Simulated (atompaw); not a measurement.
# phosphorus (P): PAW (atompaw) pseudisation with PBEsol, non-relativistic reference atom.

- Element: phosphorus (P)
- Generator: atompaw 4.2.0.5
- Type: PAW
- Functional: PBEsol
- Relativity: non-relativistic
- Frozen core: [Ne]
- Valence charge: 5
- Reference configuration: 3s2 3p3
- Partial waves: 3s (bound): rc 1.65 bohr; 3s channel at 0.3 Ry: rc 2.10 bohr; 3p (bound): rc 2.10 bohr; 3p channel at 0.3 Ry: rc 2.10 bohr; 3d channel at 0.5 Ry: rc 2.10 bohr; 3d channel at 3.05 Ry: rc 2.05 bohr
- Local potential: troulliermartins scheme with l = 3 at 0 Ry, radius 1.40 bohr
- Core correction: smooth core density matched at 1.10 bohr
- Augmentation charge: besselshape compensation charge, radius 1.60 bohr; PAW radius 2.10 bohr; waves and projectors: custom rrkj gramschmidtortho

(1) Estimate the cutoffs (Ry, on a coarse ladder) from which the occupation-weighted sum of valence levels, in a spherical-Bessel basis at the reference potential, stays within 10 and 1 mRy of its value at 400 Ry.

(2) What does a ghost test show?

(3) Is the overlap operator S = 1 + Σ q|β⟩⟨β| positive definite (Bessel basis up to 400 Ry)?

(4) Which valence shell sets the plane-wave cutoff?

## Answers

(1) 12 Ry and 18 Ry.

(2) No extra level below or beside the all-electron valence levels (s, p, d, f tested).

(3) Yes: its lowest eigenvalue is 0.15 (s channel).

(4) 3p: its level needs 15 Ry to come within 1 mRy, against 12 Ry for 3s.

The atompaw run behind this took 0.54 s on one thread (processor not recorded).
